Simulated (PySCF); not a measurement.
The aim was a calculation of H4F2GaN (SMILES N.[F][GaH][F]), singlet, at a GFN2-xTB geometry (such geometries of metal compounds can be far from the true shape) with PBE0/6-31G (PySCF).

PySCF was given this input:
```python
from pyscf import gto, scf, dft

mol = gto.Mole()
mol.atom = '''
    Ga    0.08781740   -0.27134753    0.34393349
    H     0.84220170   -1.34366563    1.06206363
    F     0.32623103    1.38399714    0.86604622
    F    -1.52402718   -0.64938773   -0.22841044
    N     0.71106185    0.26808500   -1.64981840
    H     0.88037754   -0.44503057   -2.35523585
    H     1.48756085    0.92707319   -1.64210400
    H    -0.12974680    0.78531652   -1.91665494
'''
mol.basis = '6-31g'
mol.verbose = 4
mol.build()

mf = dft.RKS(mol)
mf.xc = '0.25*HF + 0.75*PBE + PBE'
mf.kernel()
```

It wrote (shortened):

```
PySCF version 2.14.0

[INPUT] verbose = 4
[INPUT] num. atoms = 8
[INPUT] num. electrons = 60
[INPUT] charge = 0
[INPUT] spin (= nelec alpha-beta = 2S) = 0
[INPUT] symmetry False subgroup None
[INPUT] Mole.unit = angstrom
[INPUT] Symbol           X                Y                Z      unit          X                Y                Z       unit  Magmom
[INPUT]  1 Ga     0.087817400000  -0.271347530000   0.343933490000 AA    0.165950834971  -0.512772516277   0.649940101166 Bohr   0.0
[INPUT]  2 H      0.842201700000  -1.343665630000   1.062063630000 AA    1.591530554643  -2.539160043691   2.007009387561 Bohr   0.0
[INPUT]  3 F      0.326231030000   1.383997140000   0.866046220000 AA    0.616487300035   2.615375551781   1.636590167015 Bohr   0.0
[INPUT]  4 F     -1.524027180000  -0.649387730000  -0.228410440000 AA   -2.879993976593  -1.227164958353  -0.431633175591 Bohr   0.0
[INPUT]  5 N      0.711061850000   0.268085000000  -1.649818400000 AA    1.343712154127   0.506607228104  -3.117704931268 Bohr   0.0
[INPUT]  6 H      0.880377540000  -0.445030570000  -2.355235850000 AA    1.663672436818  -0.840985894359  -4.450750715257 Bohr   0.0
[INPUT]  7 H      1.487560850000   0.927073190000  -1.642104000000 AA    2.811082600125   1.751914426527  -3.103126828053 Bohr   0.0
[INPUT]  8 H     -0.129746800000   0.785316520000  -1.916654940000 AA   -0.245185917539   1.484033143897  -3.621952911895 Bohr   0.0

nuclear repulsion = 315.661942858167
number of shells = 34
number of NR pGTOs = 172
number of NR cGTOs = 62
basis = 6-31g
ecp = {}

******** <class 'pyscf.dft.rks.RKS'> ********
method = RKS
initial guess = minao
damping factor = 0
level_shift factor = 0
DIIS = <class 'pyscf.scf.diis.CDIIS'>
diis_start_cycle = 1
diis_space = 8
diis_damp = 0
SCF conv_tol = 1e-09
SCF conv_tol_grad = None
SCF max_cycles = 50
direct_scf = True
direct_scf_tol = 1e-13
XC library pyscf.dft.libxc version 7.1.2
    S. Lehtola, C. Steigemann, M. J. T. Oliveira, and M. A. L. Marques,  SoftwareX 7, 1–5 (2018)
XC functionals = 0.25*HF + 0.75*PBE + PBE
    J. P. Perdew, K. Burke, and M. Ernzerhof,  Phys. Rev. Lett. 77, 3865 (1996)
    J. P. Perdew, K. Burke, and M. Ernzerhof,  Phys. Rev. Lett. 78, 1396 (1997)
    J. P. Perdew, K. Burke, and M. Ernzerhof,  Phys. Rev. Lett. 77, 3865 (1996)
    J. P. Perdew, K. Burke, and M. Ernzerhof,  Phys. Rev. Lett. 78, 1396 (1997)
radial grids:
    Treutler-Ahlrichs [JCP 102, 346 (1995); DOI:10.1063/1.469408] (M4) radial grids

becke partition: Becke, JCP 88, 2547 (1988); DOI:10.1063/1.454033
pruning grids: <function nwchem_prune>
grids dens level: 3
symmetrized grids: False
atomic radii adjust function: <function treutler_atomic_radii_adjust>
small_rho_cutoff = 0
Set gradient conv threshold to 3.16228e-05
Initial guess from minao.
tot grids = 102568
init E= -2283.43092571975
  HOMO = -0.858673000112787  LUMO = -0.537132430345947  gap/eV = 8.74956
cycle= 1 E= -2285.05799367867  delta_E= -1.63  |g|= 2.61  |ddm|=  3.4
  HOMO = -0.434890737207355  LUMO = -0.192524806377953  gap/eV = 6.59511
cycle= 2 E= -2285.31144642352  delta_E= -0.253  |g|= 2.21  |ddm|= 2.96
  HOMO = -0.734621482210728  LUMO = -0.285680633275592  gap/eV = 12.21630
cycle= 3 E= -2286.11112878031  delta_E= -0.8  |g|= 0.242  |ddm|= 1.64
  HOMO = -0.747308602455282  LUMO = -0.287880459114164  gap/eV = 12.50168
cycle= 4 E= -2286.11875711329  delta_E= -0.00763  |g|= 0.0414  |ddm|= 0.16
  HOMO = -0.752209213683844  LUMO = -0.287275427277312  gap/eV = 12.65149
cycle= 5 E= -2286.1190020878  delta_E= -0.000245  |g|= 0.00638  |ddm|= 0.0336
  HOMO = -0.751868695862722  LUMO = -0.287370482582498  gap/eV = 12.63964
cycle= 6 E= -2286.11901072796  delta_E= -8.64e-06  |g|= 0.00226  |ddm|= 0.00645
  HOMO = -0.751673494859343  LUMO = -0.287239524305948  gap/eV = 12.63789
cycle= 7 E= -2286.11901199134  delta_E= -1.26e-06  |g|= 0.000121  |ddm|= 0.00189
  HOMO = -0.751753973753775  LUMO = -0.287261401506316  gap/eV = 12.63949
cycle= 8 E= -2286.1190119975  delta_E= -6.16e-09  |g|= 2.03e-05  |ddm|= 0.000245
  HOMO = -0.751747339846957  LUMO = -0.287263374369098  gap/eV = 12.63925
cycle= 9 E= -2286.11901199766  delta_E= -1.62e-10  |g|= 1.85e-06  |ddm|= 3.87e-05
  HOMO = -0.75174775391306  LUMO = -0.287263278462848  gap/eV = 12.63927
Extra cycle  E= -2286.11901199767  delta_E= -2.73e-12  |g|= 1.19e-06  |ddm|= 2.36e-06
converged SCF energy = -2286.11901199767
```

Problem. What went wrong, and how is it mended?

Solution. The text has no comma between exchange and correlation. The run ends without an error, but with the wrong result: -2286.11901 Eh against -2180.91841 Eh for the correct input (-105.20 Eh). Signs: functional in use 0.25*HF + 0.75*PBE + PBE in place of pbe0. Mend: '0.25*HF + 0.75*PBE, PBE'.
```diff
 mf = dft.RKS(mol)
-mf.xc = '0.25*HF + 0.75*PBE + PBE'
+mf.xc = 'pbe0'
 mf.kernel()
```
